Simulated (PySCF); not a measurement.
C₄H₈O₂, SMILES C1COCCO1: 1,4-dioxane, here in the twist-boat conformer (D₂, no centre of inversion), not the lower-energy chair that the real molecule takes.

Coordinates come from a PBE0-D3(BJ)/def2-SVP optimisation. Other conformers were not sampled.

These are PBE/def2-TZVP (PySCF) values and carry that method's errors.

Isolated molecule, no solvent.

Estimate the frontier levels, gap, dipole moment and polarisability. (Estimate from the structure and the level; the computed values follow.)


| Item | Value |
|---|---|
| highest occupied level | -5.59 eV |
| lowest empty level | 0.43 eV |
| orbital gap | 6.02 eV |
| dipole moment | 0.00 D |
| quadrupole, principal values (traceless, Buckingham form, about the centre of nuclear charge) | -9.13, 1.10, 8.03 D·Å |
| mean static polarisability | 55.8 bohr³ (8.27 Å³) |
| polarisability, principal values | 51.8, 52.0, 63.6 bohr³ |
